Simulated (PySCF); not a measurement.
[PySCF: structure optimised with GFN2-xTB; PBE0/pcSseg-1 with gauge-including orbitals; relativity neglected; no solvent model; averaged over atoms made equivalent by symmetry, fast rotation or ring inversion; one conformer]

Scale: ¹H (31.72 ppm) and ¹³C (186.93 ppm) vs TMS (reference shieldings calculated alike). Shifts are as computed. Against solution values, carbons near 30 ppm lie about +3 ppm off and those near 130 ppm about +5 ppm (rms about the fit 2.1 ppm; single classes can miss by 10 ppm). Of 1328 compounds with measured shifts, 309 miss one by over three times the rms of a fit or turn the order of signals round; such compounds aren't used in these exercises. Signals without a measured value on file couldn't be tested in this way; 1H shifts scatter by 0.2 ppm about their fit, and single ones miss by 0.5 ppm.

Question: Order these molecules by the shift of their most deshielded carbon, lowest δ first.
A. N#C[C@@]12CC=C[C@]1(C#N)C2
B. N#CCC#Cn1cccc1
C. C=C(C#CC(F)(F)F)C=O
D. FC(F)=C(F)c1ccco1

Answer: B (128.2 ppm, aromatic CH next to a ring nitrogen), A (140.3 ppm, alkene CH), D (167.5 ppm, fully substituted alkene carbon), C (190.7 ppm, aldehyde carbonyl carbon).

Question: Order these molecules by the shift of their most deshielded carbon-bound hydrogen, lowest δ first.
A. N#C[C@@]12CC=C[C@]1(C#N)C2
B. C=C(C#CC(F)(F)F)C=O
C. FC(F)=C(F)c1ccco1
D. N#CCC#Cn1cccc1

Answer: A (6.18 ppm, hydrogen on an alkene CH), D (6.93 ppm, hydrogen on an aromatic CH next to a ring nitrogen), C (7.62 ppm, hydrogen on an aromatic CH next to the ring oxygen), B (9.70 ppm, hydrogen on an aldehyde carbonyl carbon).

Question: How many ¹³C and ¹H signals does each give (equivalence by symmetry and fast rotation, but not about amide C–N or C=N bonds)? `FC(F)=C(F)c1ccco1`, `C=C(C#CC(F)(F)F)C=O`, `N#C[C@@]12CC=C[C@]1(C#N)C2`, `N#CCC#Cn1cccc1`

Answer: FC(F)=C(F)c1ccco1: 6 C, 3 H; C=C(C#CC(F)(F)F)C=O: 6 C, 3 H; N#C[C@@]12CC=C[C@]1(C#N)C2: 8 C, 6 H; N#CCC#Cn1cccc1: 6 C, 3 H.

Timing: 4 timed runs behind this (PBE0/pcSseg-1 NMR shielding; inputs of 13 to 16 atoms) needed 32 to 43 s of wall time each, on one thread of Arm Neoverse V1 (where recorded). Some hosts were shared, so the times are rough.
